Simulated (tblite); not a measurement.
C6H11OPSi.
SMILES with atom numbers: `[CH3:1][O:2][c:3]1[c:4]([SiH3:5])[cH:6][cH:7][p:8]1[CH3:9]` (hydrogens: H10, H11, H12 on C1; H13, H14, H15 on Si5; H16 on C6; H17 on C7; H18, H19, H20 on C9)

Computed with GFN2-xTB (tblite), gas phase: L-BFGS steps from a force-field or distance-geometry start until the largest atomic force falls under 0.01 eV/Å.

Geometry at step 11:
```
atom  x, y, z in Å
C1      0.9395   -2.2151    1.2760
O2     -0.0664   -1.6182    0.4938
C3      0.0467   -0.2831    0.2824
C4     -1.0289    0.5382    0.2296
Si5    -2.8183    0.0066    0.4335
C6     -0.6524    1.9112   -0.0271
C7      0.6606    2.1336   -0.1869
P8      1.6304    0.6259    0.0470
C9      1.9156    0.2019   -1.7501
H10     1.9081   -2.2311    0.7665
H11     1.0547   -1.6998    2.2357
H12     0.5932   -3.2320    1.4424
H13    -3.2299   -0.8071   -0.7096
H14    -3.6048    1.2444    0.4522
H15    -3.0044   -0.7100    1.6944
H16    -1.4152    2.6774   -0.0549
H17     1.1176    3.0948   -0.3436
H18     2.6759    0.8782   -2.1400
H19     0.9945    0.3164   -2.3206
H20     2.2783   -0.8216   -1.8237
```

**Question.** What forces act on the atoms?

**Answer.** 
```
atom  Fx (eV/Å)  Fy (eV/Å)  Fz (eV/Å)
  C1     -0.041     -0.035     -0.032
  O2     -0.064      0.102      0.031
  C3     -0.088      0.087     -0.058
  C4     -0.050      0.063      0.002
 Si5      0.089      0.029      0.000
  C6     -0.025     -0.034      0.020
  C7     -0.053      0.021      0.040
  P8      0.088     -0.041     -0.032
  C9     -0.026     -0.009      0.058
 H10      0.005      0.045     -0.074
 H11     -0.013     -0.002     -0.022
 H12      0.095     -0.108      0.064
 H13     -0.013     -0.057     -0.008
 H14     -0.047     -0.007      0.014
 H15      0.018     -0.038     -0.002
 H16      0.102     -0.012     -0.061
 H17      0.033      0.039     -0.020
 H18     -0.021     -0.029      0.045
 H19      0.020     -0.022      0.037
 H20     -0.010      0.008     -0.001
```

The largest, 0.16 eV/Å, acts on H12; the rms over all components is 0.048 eV/Å. The forces sum to zero within rounding, as they must for an isolated molecule in no field.

**Question.** Give the force on H12 in Eh/bohr and in nN.

**Answer.** 0.157 eV/Å ÷ 51.422 = 0.00306 Eh/bohr, and 0.157 eV/Å × 1.602 = 0.25 nN.

**Question.** How far is this geometry from the end of the optimisation?

**Answer.** 0.094 eV above it, and 0.483 Å rms away after alignment. The bonds farthest from their final lengths, with half the difference of the two atoms' forces along the bond (positive lengthens):

```tsv
bond	now (Å)	final (Å)	force along bond (eV/Å)
P8–C9	1.868	1.861	-0.06
C4–C6	1.447	1.440	-0.04
C3–P8	1.841	1.835	+0.04
O2–C3	1.356	1.351	0.00
C3–C4	1.354	1.359	-0.02
C4–Si5	1.878	1.873	-0.06
```

The angle farthest from its final value is C3–P8–C9, 98.2° against 101.9°.

What follows is the cost of the whole relaxation. Time: 2.0 s. Hardware: an Intel Xeon Platinum 8375C at 2.90 GHz with one thread, on a shared host.
